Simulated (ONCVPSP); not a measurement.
Configuration tests for uranium (ONCV)

ONCVPSP 4.0.1 input, shortened (lines: element, Z, core and valence counts, functional; n l f; lmax; l rc ep ncon nbas qcut; lloc lpopt rc5 dvloc0; l nproj debl; icmod fcfact rcfact), PBE, scalar-relativistic:

```
  U 92.00   13    3        4      upf
    1    0    2.00
    2    0    2.00
    2    1    6.00
    3    0    2.00
    3    1    6.00
    3    2   10.00
    4    0    2.00
    4    1    6.00
    4    2   10.00
    4    3   14.00
    5    0    2.00
    5    1    6.00
    5    2   10.00
    5    3    3.00
    6    0    2.00
    6    1    6.00
    3
    0    2.30    0.00    4    8    5.60
    1    2.00    0.00    4    7    3.90
    2    1.80    0.07    3    8    6.00
    3    2.00    0.00    3    7    7.00
    4    3    1.70   -1.00
    0    2    2.10
    1    2    0.60
    2    2    3.00
    3    2    3.30
    0    0.00    0.00
```

In the s channel the program set the typed energies aside and used -2.590, 0.050 Ha. In the p channel the program set the typed energies aside and used -1.672, 0.250 Ha. In the d channel the program set the typed energies aside and used 0.050, 3.050 Ha.

Energies are relative to the spin-unpolarised reference configuration 5f3 6s2 6p6; without spin polarisation the order of configurations can differ from experiment. Not all tests gave a result: 1 of 4 tests not solved or not reliable.

```csv
valence configuration,charge,ΔE all-electron (eV),error AE − PS (meV)
5f3 6s2 6p6 6d1 7s1,+1,-30.194,+69
5f3 6s2 6p6 6d1,+2,-18.146,+59
5f3 6s2 6p6 6d1 7p1,+1,-26.195,+63
```

Note: no bound ghost flagged; GHOST(+) flagged for s at 62.0 eV.

Time and hardware: the ONCVPSP run behind this took 6.2 s on one thread (processor not recorded).
